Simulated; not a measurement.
A set of 12 reactions (substitution), with CCSD(T)/CBS values in kJ/mol:

| reaction | ΔE |
| --- | --- |
| `F[CH2][AlH][O][SiH3]` + `NB(N)O` → `NB(O)NCF` + `[AlH2][O][SiH3]` | 7.6 |
| `N=CN=CF` + `OCS` → `N=CSCO` + `N=CF` | -25.7 |
| `CC#C[O][GeH3]` + `C=N` → `C=NC#CC` + `[OH][GeH3]` | -41.0 |
| `C[SiH2]OC(F)F` + `N[SiH3]` → `FC(F)N[SiH3]` + `C[SiH2]O` | -0.4 |
| `C[CH2][GeH2][Cl]` + `CCC(C)C(=O)O` → `CCOC(=O)C(C)CC` + `[Cl][GeH3]` | 65.2 |
| `CC(C)OBS` + `CB(N)O` → `COB(C)N` + `CCOBS` | 74.4 |
| `OC1([SiH2]F)BC1` + CH₃OH → `COC1(O)BC1` + `F[SiH3]` | 50.4 |
| `F[CH2][Al]1[CH2][CH]1F` + `NBO` → `NBOCF` + `F[CH]1[CH2][AlH]1` | 22.0 |
| `CC(C)NC(C)(C)C` + `NC(N)O` → `COC(N)N` + `CCNC(C)(C)C` | 48.4 |
| `CCCCCCCC` + `[OH][InH][Cl]` → `CC[O][InH][Cl]` + `CCCCCC` | 47.3 |
| `CCCCCC(C)(C)C` + `CCO` → `CCCOCC` + `CCC(C)(C)C` | 29.7 |
| `N=C(O)S` + `C=N` → `C=NC(=N)O` + H₂S | -18.7 |

Isolated molecules relaxed with PBE0-D4/def2-TZVP; ΔE leaves out vibrations. CCSD(T)/CBS is the MP2 limit (def2-TZVPP, def2-QZVPP) plus CCSD(T) − MP2 in def2-TZVPP, frozen cores. This one scheme is used for every species. Functionals use def2-TZVPP. B3LYP here is the variant with VWN-RPA as its local correlation; programs differ in this. def2 core potentials past Kr. For Ge, In outer-core shells are correlated without core-valence functions, which leaves a few kJ/mol of doubt a bond. Scalar relativity is left out up to krypton. Each species was taken in one conformer, which may not be the lowest.

(1) Give the mean, mean absolute and largest difference (level minus CCSD(T)/CBS, kJ/mol) for: PBE-D4, r2SCAN-D4, ωB97X-V, ωB97M-V, PBE, r2SCAN, B3LYP, HF/def2-TZVPP, SCS-MP2/def2-TZVPP, CCSD/def2-TZVPP, HF/def2-QZVPP, SCS-MP2/def2-QZVPP, HF/CBS(def2), CCSD/CBS(def2). (Estimate.)

The largest T1 diagnostic in the set is 0.015, for `[OH][InH][Cl]` (customary mark 0.02).

CCSD(T)/CBS is a level of theory with its own doubt, and the functionals carry their triple-zeta basis error, so these figures describe this set and don't rank the functionals.

## Answers

(1) The program gave:
```
             level  mean  mean absolute  largest
            PBE-D4  -3.0            4.5     -8.6
         r2SCAN-D4  -3.5            4.4     -8.7
           ωB97X-V  -3.6            5.7     -9.4
           ωB97M-V  -1.4            2.7     -5.3
               PBE  -3.3            4.9    -10.5
            r2SCAN  -3.7            4.5     -9.3
             B3LYP  -4.8            6.2    -15.8
     HF/def2-TZVPP  -6.9           13.5     19.9
SCS-MP2/def2-TZVPP  -1.6            2.6     -6.3
   CCSD/def2-TZVPP  -1.8            4.0      6.0
     HF/def2-QZVPP  -6.9           13.6     19.9
SCS-MP2/def2-QZVPP  -0.4            1.3      2.7
      HF/CBS(def2)  -6.9           13.6     19.9
    CCSD/CBS(def2)   0.2            1.3      3.6
```

Wall-clock times of runs on species here (3 to 29 atoms): PBE-D4/def2-TZVPP single point (47 runs), 0.2 to 19 s each on 2 to 6 threads, plus one NVIDIA H100 GPU for 10 of the runs; r2SCAN-D4/def2-TZVPP single point (47 runs), 0.45 to 19 s each on 2 to 6 threads, plus one NVIDIA H100 GPU for 10 of the runs; wB97X-V/def2-TZVPP single point (47 runs), 0.45 to 33 s each on 2 to 6 threads, plus one NVIDIA H100 GPU for 10 of the runs; MP2/def2-QZVPP single point (37 runs), 4.2 to 59 s each on 2 to 6 threads, plus one NVIDIA H100 GPU for 11 of the runs; CCSD(T)/def2-QZVPP single point (10 runs), 6.5 s to 5.7 min each on 2 to 4 threads, plus one NVIDIA H100 GPU for 3 of the runs; PBE0-D4/def2-TZVP vibrational analysis (26 runs), 2.9 s to 6.1 min each on 2 to 4 threads. They ran on various AMD EPYC, Arm Neoverse and Intel Xeon processors (where recorded). Some hosts and some GPUs were shared, and the program was a development build.
